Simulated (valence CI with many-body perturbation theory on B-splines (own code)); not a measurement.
## Ladder of approximations for Fl73+

Computed by configuration interaction combined with many-body perturbation theory (CI+MBPT): five valence electrons over a frozen Dirac-Fock core [Kr], radial functions for each j: 7 s, 7 p, 8 d, 6 f, 4 g, 1 h, with the one-electron correlation potential Σ1 (screened to all orders), the two-electron term Σ2, the three-electron term Σ3, Breit, model QED; selected single and double excitations, second order for the rest (own B-spline code, finite nucleus).

The last digits are not significant, and no measured levels were compared; by estimate large intervals hold to a few tenths of a per cent, small ones and those within an open d or f shell to about a per cent. The list stops below the first excitations out of the core. Only levels of the ground parity were solved; by the run's estimate the other parity begins above the list, which can be wrong where configurations are misplaced. The start configuration was taken from a lighter ion of the sequence.

Each rung adds one term. CI alone is the Dirac-Coulomb CI over the frozen core; QED comes last and gives the full result, which names the levels. Energies are above (4d3/2^4 4d5/2) J=5/2 on the same rung, in cm⁻¹.

Levels are named by their leading jj configuration (3d3/2^4 stands for four electrons in 3d with j = 3/2), which in mixed levels can hold well under half, so a name can repeat and another be missing. Letters in brackets count levels of one name in rising energy.

```json
{"Level": "(4d3/2^3 4d5/2^2) J=5/2 [a]", "CI alone": "1311670", "Σ1": "+2731", "Σ2": "+4845", "Σ3": "+851", "Breit": "-18976", "QED": "+2694", "Full": "1303820"}
{"Level": "(4d3/2^3 4d5/2^2) J=7/2 [a]", "CI alone": "1380290", "Σ1": "+2739", "Σ2": "+2609", "Σ3": "-69", "Breit": "-21663", "QED": "+2689", "Full": "1366600"}
{"Level": "(4d3/2^3 4d5/2^2) J=11/2", "CI alone": "1399400", "Σ1": "+2752", "Σ2": "+545", "Σ3": "-175", "Breit": "-27434", "QED": "+2692", "Full": "1377780"}
{"Level": "(4d3/2^3 4d5/2^2) J=3/2 [a]", "CI alone": "1387750", "Σ1": "+2735", "Σ2": "+4336", "Σ3": "-457", "Breit": "-18256", "QED": "+2689", "Full": "1378800"}
{"Level": "(4d3/2^3 4d5/2^2) J=9/2", "CI alone": "1428380", "Σ1": "+2753", "Σ2": "+690", "Σ3": "-428", "Breit": "-24110", "QED": "+2694", "Full": "1409980"}
{"Level": "(4d3/2^3 4d5/2^2) J=5/2 [b]", "CI alone": "1449180", "Σ1": "+2751", "Σ2": "+1936", "Σ3": "-783", "Breit": "-21441", "QED": "+2694", "Full": "1434340"}
{"Level": "(4d3/2^3 4d5/2^2) J=7/2 [b]", "CI alone": "1473150", "Σ1": "+2757", "Σ2": "+594", "Σ3": "-1399", "Breit": "-21989", "QED": "+2692", "Full": "1455810"}
{"Level": "(4d3/2^3 4d5/2^2) J=1/2", "CI alone": "1479250", "Σ1": "+2764", "Σ2": "+2138", "Σ3": "-1244", "Breit": "-18970", "QED": "+2705", "Full": "1466640"}
{"Level": "(4d3/2^3 4d5/2^2) J=3/2 [b]", "CI alone": "1581950", "Σ1": "+2762", "Σ2": "+3463", "Σ3": "-2439", "Breit": "-17567", "QED": "+2701", "Full": "1570870"}
```

The middle columns are the shifts that each term adds.

Problem. How does the ionisation energy move along the ladder, and which term matters most?

Solution. CI alone 5602.9, + Σ1 5605.9, + Σ2 5610.2, + Σ3 5610.1, + Breit 5606.0, + QED 5606.0 eV. The largest step is Σ2, 4.3 eV, with Breit about as large (-4.1).

The run behind this took 2.4 min of wall time on one thread of Arm Neoverse V1. The host was shared with other jobs.
